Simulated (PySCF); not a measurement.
Choosing a molecule for a target property.

Species are written as SMILES; each is one conformer at its optimised geometry, gas phase, non-relativistic unless stated. Electronic properties by PySCF.

Dipoles, sizes and rotational constants follow the conformer. The torsions of the flexible species, by atom-mapped SMILES:
- `[CH3:1][C@@H:2]1[CH2:3][C@@H:4]([O:5][GeH3:6])[C:7]12[CH2:8][CH2:9]2`: C3–C4–O5–Ge6 -159°
- `[CH:1]#[C:2][GeH2:3][O:4][CH2:5][C@@H:6]([CH3:7])[CH2:8][CH3:9]`: C2–Ge3–O4–C5 54°, Ge3–O4–C5–C6 -164°, O4–C5–C6–C7 -65°, C5–C6–C8–C9 57°
- `[CH3:1][C:2](=[O:3])[CH2:4][P:5]([CH3:6])[CH2:7][PH2:8]`: C1–C2–C4–P5 -154°, C2–C4–P5–C6 167°, C4–P5–C7–P8 60°, H–P8–C7–P5 64°, H–P8–C7–P5 159°

The conformers of `CC[C@@H]1C=C[C@H](OC)[GeH2]1` aren't listed.

(1) Wanted: HOMO energy between -7.4 eV and -6.5 eV (B3LYP/def2-SVPD) and lowest singlet excitation above 5.7 eV (TDDFT B3LYP/def2-SVPD), at PBE0-D3(BJ)/def2-SVP geometries. Which candidate meets both?
A. `C#[C][GeH2][O]C[C@@H](C)CC`
B. `CC[C@@H]1C=C[C@H](OC)[GeH2]1`
C. `CC(=O)CP(C)CP`
D. `C[C@@H]1C[C@@H]([O][GeH3])C12CC2`

(2) Wanted: lowest triplet excitation (Tamm–Dancoff) below 4.1 eV (TDA B3LYP/def2-SVPD) and HOMO–LUMO gap below 6.9 eV (B3LYP/def2-SVPD), at PBE0-D3(BJ)/def2-SVP geometries. Which candidate meets both?
A. `C#[C][GeH2][O]C[C@@H](C)CC`
B. `C[C@@H]1C[C@@H]([O][GeH3])C12CC2`
C. `CC(=O)CP(C)CP`
D. `CC[C@@H]1C=C[C@H](OC)[GeH2]1`

Results:

(1) D. Computed values:
```
                         species  HOMO energy  lowest singlet excitation
      C#[C][GeH2][O]C[C@@H](C)CC     -7.58 eV                    5.83 eV
C[C@@H]1C[C@@H]([O][GeH3])C12CC2     -7.15 eV                    5.99 eV
    CC[C@@H]1C=C[C@H](OC)[GeH2]1     -6.58 eV                    5.56 eV
                   CC(=O)CP(C)CP     -6.45 eV                    4.46 eV
```

(2) C. Computed values:
```csv
species,lowest triplet excitation (Tamm–Dancoff),HOMO–LUMO gap
CC(=O)CP(C)CP,3.93 eV,5.56 eV
CC[C@@H]1C=C[C@H](OC)[GeH2]1,4.34 eV,6.51 eV
C#[C][GeH2][O]C[C@@H](C)CC,4.96 eV,6.84 eV
C[C@@H]1C[C@@H]([O][GeH3])C12CC2,5.74 eV,6.99 eV
```

Run times: 4 timed runs behind this (TDDFT B3LYP/def2-SVPD; inputs of 20 to 23 atoms) took 7.2 to 12 min of wall time each, on one thread of Arm Neoverse N1 or Arm Neoverse V1. The hosts were shared, so the times are rough.
